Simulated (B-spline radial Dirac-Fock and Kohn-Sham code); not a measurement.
**Sg: non-radiative channels of the M5 vacancy**

System: the free seaborgium atom in the configuration [Rn] 5f14 6d4 7s2 (predicted ground configuration).

Calculated with a radial finite-basis atomic code, using a relativistic independent-particle model: LDA orbitals of the hole state, radiative multipoles to third order, Auger rates from the Coulomb interaction with a continuum orbital, Dirac-Fock energies. Kinetic energies are configuration averages from the vacuum level; the two-hole energies are estimated from single-hole states.

| transition | kinetic energy (eV) | width (meV) | share (%) |
| --- | --- | --- | --- |
| M5-N1N5 | 1554.2 | 148 | 2.9 |
| M5-N2N5 | 1777.8 | 145 | 2.9 |
| M5-N1N7 | 2037.1 | 97.1 | 1.9 |
| M5-N2N7 | 2261.7 | 75.5 | 1.5 |
| M5-N3N5 | 2315.6 | 195 | 3.9 |
| M5-N4N5 | 2660.1 | 287 | 5.7 |
| M5-N5N5 | 2752.1 | 310 | 6.1 |
| M5-N4N7 | 3144.8 | 178 | 3.5 |
| M5-N5N6 | 3210.9 | 283 | 5.6 |
| M5-N5N7 | 3239.3 | 459 | 9.1 |
| M5-N5O2 | 3509.4 | 37.5 | 0.7 |
| M5-N5O3 | 3654.8 | 51.4 | 1.0 |
| M5-N6N7 | 3694.6 | 845 | 16.7 |
| M5-N7N7 | 3721.5 | 572 | 11.3 |
| M5-N4O5 | 3730.6 | 41.3 | 0.8 |
| M5-N5O4 | 3799.5 | 63.3 | 1.3 |
| M5-N5O5 | 3821.7 | 113 | 2.2 |
| M5-N5O6 | 3990.7 | 41.5 | 0.8 |
| M5-N5O7 | 3994.7 | 63.1 | 1.2 |
| M5-N6O5 | 4282.2 | 38.1 | 0.8 |
| M5-N7O5 | 4307.8 | 77.5 | 1.5 |
| M5-N6O7 | 4455.5 | 87.8 | 1.7 |
| M5-N7O6 | 4476.9 | 112 | 2.2 |
| M5-N7O7 | 4481.2 | 136 | 2.7 |

The listed channels hold 88 % of the non-radiative rate. Summed by principal shells, of 5.05 eV in all: MNN 74.6 %, MNO 22.5 %, MOO 1.7 %, MNP 1.0 %.
